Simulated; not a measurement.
Relaxations of different proposals for one formula. Cl4HSi2, drawn as Cl[SiH][Si](Cl)(Cl)Cl. Multiplicity 2 throughout.

Atoms are numbered as in this geometry, which each start damages in one way:

```xyz
7

Cl     2.5670    -1.2334    -0.0489
Si     1.2527     0.1439    -0.7155
Si    -0.8632    -0.0677     0.1620
Cl    -1.1124    -0.5372     2.1300
Cl    -1.9101    -1.4739    -0.8706
Cl    -1.8080     1.7109    -0.1308
H      1.8741     1.4573    -0.5263
```
Charge 0, spin multiplicity 2.

Calculation: PBE0/def2-TZVP, unrestricted.

```tsv
	start	first stationary point	final structure	point group	ΔE (kcal/mol)
A	every atom displaced at random, sigma 0.30 A	minimum	same bonds	C1	0.0
B	positions of Si3 and Cl4 exchanged	very flat minimum	complex of Cl3HSi + ClSi (closest contact Cl···Si 3.0 Å)	C1	29.7
C	every atom displaced at random, sigma 0.10 A	minimum	same bonds	C1	0.0
D	bond Si3-Cl6 stretched by 1.4 A	minimum	same bonds	C1	0.0
E	bond Si3-Cl5 stretched by 1.4 A	minimum	same bonds	C1	0.0
```

ΔE is the electronic energy of the final structure above the lowest one found. Bonds are judged by distance (1.2 times the sum of covalent radii, 1.32 for bridging hydrogen, 1.5 where pieces are held stiffly; atoms across a flat four-ring of two O, N, S or halogen bridges, and doubly bridged s-block atoms, are not joined). A few starts can't show that the lowest structure is among them.
B: Which piece holds the spin is not read from the run.
